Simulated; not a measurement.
Geometry optimisation, RKS PBE-D4/6-31G*.

input.yaml

```yaml
crystal:
  periodic: [false, false, false]
  atoms:
    - { symbol: Al, position_ang: [0.016249, -0.368731, -0.010827] }
    - { symbol: H, position_ang: [-0.002469, -0.455182, 1.560261] }
    - { symbol: C, position_ang: [1.738262, -0.211408, -0.969044] }
    - { symbol: H, position_ang: [2.212584, -1.179357, -1.211544] }
    - { symbol: H, position_ang: [1.600898, 0.328526, -1.92401] }
    - { symbol: H, position_ang: [2.469789, 0.355431, -0.364727] }
    - { symbol: C, position_ang: [-1.687802, -0.235037, -1.020484] }
    - { symbol: H, position_ang: [-2.286945, -1.157213, -0.885044] }
    - { symbol: H, position_ang: [-2.303354, 0.564941, -0.560102] }
    - { symbol: C, position_ang: [-1.491616, 0.060552, -2.52272] }
    - { symbol: H, position_ang: [-2.440214, 0.041132, -3.092316] }
    - { symbol: H, position_ang: [-1.04507, 1.05915, -2.673718] }
    - { symbol: H, position_ang: [-0.810118, -0.666901, -3.001544] }
    - { symbol: Si, position_ang: [0.119651, 2.89529, 1.279695] }
    - { symbol: H, position_ang: [0.752862, 3.37623, 2.541466] }
    - { symbol: H, position_ang: [0.944891, 3.304449, 0.101896] }
    - { symbol: H, position_ang: [-1.261687, 3.445599, 1.139465] }
    - { symbol: H, position_ang: [0.042188, 1.41273, 1.344697] }
basis:
  gaussian: { orbitals: "6-31G*" }
hamiltonian:
  xc: pbe
  dispersion: d4
relax:
  f_tol: 0.03
  max_steps: 50
```

Run as:

```bash
$ dft run input.yaml --threads 4 --pin off --max-ram 5120MiB --backend cpu --events-out ev --progress --plain --runs-dir out
```

**Question.** Where does it end, and by what steps?

**Answer.** The forces met the threshold. After 15 steps the energy has fallen by 0.249 eV; H12 moved furthest, 0.95 Å.

```
step  energy less start (eV)  largest force component (eV/Å)  accepted
   0                  0.0000                           0.631       yes
   1                 -0.1182                           0.312       yes
   2                 -0.1706                           0.357       yes
   3                 -0.1966                           0.289       yes
   4                 -0.1771                           0.478        no
   5                 -0.2117                           0.095       yes
   6                 -0.2163                           0.070       yes
   7                 -0.2207                           0.087       yes
   8                 -0.2249                           0.120       yes
   9                 -0.2306                           0.183       yes
  10                 -0.2367                           0.195       yes
  11                 -0.2423                           0.156       yes
  12                 -0.2464                           0.107       yes
  13                 -0.2482                           0.048       yes
  14                 -0.2485                           0.034       yes
  15                 -0.2487                           0.008       yes
```

```xyz
18
Properties=species:S:1:pos:R:3
Al 0.067 -0.513 0.119
H -0.023 -1.161 1.598
C 1.845 -0.272 -0.720
H 2.228 -1.241 -1.094
H 1.822 0.415 -1.584
H 2.599 0.104 -0.006
C -1.610 -0.313 -0.932
H -1.924 -1.339 -1.220
H -2.420 0.043 -0.265
C -1.529 0.566 -2.193
H -2.476 0.574 -2.766
H -1.297 1.619 -1.949
H -0.736 0.222 -2.880
Si 0.006 2.799 0.709
H 0.776 3.520 1.769
H 0.699 2.892 -0.610
H -1.397 3.306 0.617
H -0.062 1.350 1.139
```

Whether the end is a true minimum wasn't checked by a vibrational analysis.

Time of the run: 31 s on 4 threads of Arm Neoverse V1 (shared host), peak memory 0.17 GiB.
